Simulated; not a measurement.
Two isomers of C3H10AlB: A = `[BH2][Al]([CH3])[CH2]C`, B = `CCC[BH][AlH2]`.

Gas-phase electronic energies from the program, PBE0-D4/def2-TZVP geometries. CBS: MP2 limit from def2 TZ/QZ plus the TZ coupled-cluster correction, frozen cores. Functionals use def2-TZVPP. B3LYP here is the variant with VWN-RPA as its local correlation; programs differ in this. Each species was taken in one conformer, which may not be the lowest.

**Question.** Which is lower in electronic energy at CCSD(T)/CBS, and by how much? (An estimate is asked.)

**Answer.** Computed: A, by 6.3 kcal/mol.

**Question.** Give E(B) − E(A) in kcal/mol with CCSD(T)/def2-TZVPP, ωB97M-V, PBE-D4, B2PLYP, B3LYP, r2SCAN-D4, PBE0-D4. (An estimate is asked.)

**Answer.** The calculation gave: CCSD(T)/def2-TZVPP 6.0, ωB97M-V 6.0, PBE-D4 5.2, B2PLYP 7.0, B3LYP 7.2, r2SCAN-D4 6.4, PBE0-D4 5.1. None reverses the order clearly.

Largest T1 diagnostic: 0.010.

The D4 term adds −1.4 kcal/mol with B3LYP and −0.7 kcal/mol with PBE0; it sums over pairs of atoms, weighted by their polarisabilities, and B3LYP, whose exchange is more repulsive, gets the larger term.

Wall-clock times of runs on species here (15 atoms): PBE-D4/def2-TZVPP single point (2 runs), 3.1 to 3.3 s each; CCSD(T)/def2-TZVPP single point (2 runs), 14 to 16 min each. They ran on 4 threads of Arm Neoverse V1 or Arm Neoverse V2. The hosts were shared with other jobs. The program was a development build.
